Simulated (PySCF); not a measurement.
Isomers of C7H20BP, mass 146.140 u with the commonest isotopes. The calculation used PySCF, PBE0-D3(BJ)/def2-SVP geometry optimisation, gas phase. One conformer each, none proved a minimum here; rigid rotors.

Question: Order these by rotational constant B, largest first.
A. `[BH3-:1][P@@H+:2]([CH2:3][CH2:4][CH3:5])[C:6]([CH3:7])([CH3:8])[CH3:9]` with B1–P2–C3–C4 -57°, P2–C3–C4–C5 179°
B. `[BH3-:1][P+:2]([CH3:3])([CH:4]([CH3:5])[CH3:6])[CH:7]([CH3:8])[CH3:9]` with B1–P2–C4–C5 -63°, B1–P2–C7–C8 179°
C. `[BH3-:1][P@+:2]([CH3:3])([CH2:4][CH3:5])[C:6]([CH3:7])([CH3:8])[CH3:9]` with B1–P2–C4–C5 46°
D. `[BH3-:1][P@+:2]([CH3:3])([CH2:4][CH2:5][CH3:6])[CH:7]([CH3:8])[CH3:9]` with B1–P2–C4–C5 -63°, P2–C4–C5–C6 174°, B1–P2–C7–C8 177°

Answer: B (1008 MHz), C (982.9 MHz), D (864.1 MHz), A (746.5 MHz).

Question: Order these by radius of gyration √(Σ m r²/M), smallest first.
A. `[BH3-:1][P+:2]([CH3:3])([CH:4]([CH3:5])[CH3:6])[CH:7]([CH3:8])[CH3:9]` with B1–P2–C4–C5 -63°, B1–P2–C7–C8 179°
B. `[BH3-:1][P@+:2]([CH3:3])([CH2:4][CH2:5][CH3:6])[CH:7]([CH3:8])[CH3:9]` with B1–P2–C4–C5 -63°, P2–C4–C5–C6 174°, B1–P2–C7–C8 177°
C. `[BH3-:1][P@@H+:2]([CH2:3][CH2:4][CH3:5])[C:6]([CH3:7])([CH3:8])[CH3:9]` with B1–P2–C3–C4 -57°, P2–C3–C4–C5 179°

Answer: A (2.161 Å), B (2.314 Å), C (2.413 Å).

Question: Order these by rotational constant C, smallest first.
A. `[BH3-:1][P@@H+:2]([CH2:3][CH2:4][CH3:5])[C:6]([CH3:7])([CH3:8])[CH3:9]` with B1–P2–C3–C4 -57°, P2–C3–C4–C5 179°
B. `[BH3-:1][P@+:2]([CH3:3])([CH2:4][CH3:5])[C:6]([CH3:7])([CH3:8])[CH3:9]` with B1–P2–C4–C5 46°
C. `[BH3-:1][P+:2]([CH3:3])([CH:4]([CH3:5])[CH3:6])[CH:7]([CH3:8])[CH3:9]` with B1–P2–C4–C5 -63°, B1–P2–C7–C8 179°
D. `[BH3-:1][P@+:2]([CH3:3])([CH2:4][CH2:5][CH3:6])[CH:7]([CH3:8])[CH3:9]` with B1–P2–C4–C5 -63°, P2–C4–C5–C6 174°, B1–P2–C7–C8 177°

Answer: A (648.4 MHz), D (750.2 MHz), C (901.5 MHz), B (943.3 MHz).

```tsv
SMILES	point group	Ia (u·Å²)	Ib (u·Å²)	Ic (u·Å²)	κ	μa (D)	μb (D)	μc (D)
[BH3-][P@@H+](CCC)C(C)(C)C	C1	245.81	677.03	779.48	-0.86	0.24	4.85	0.92
[BH3-][P@+](C)(CCC)C(C)C	C1	306.07	584.84	673.68	-0.75	0.32	4.10	3.14
[BH3-][P+](C)(C(C)C)C(C)C	C1	303.10	501.31	560.61	-0.72	0.68	3.73	3.47
[BH3-][P@+](C)(CC)C(C)(C)C	C1	290.30	514.16	535.75	-0.90	1.35	3.66	3.25
```

Time and hardware: 4 timed runs behind this (PBE0-D3(BJ)/def2-SVP geometry optimisation; inputs of 29 atoms) took 2.7 to 4.5 min of wall time each, on one thread of various AMD EPYC, Arm Neoverse and Intel Xeon processors. The hosts were shared with other jobs.
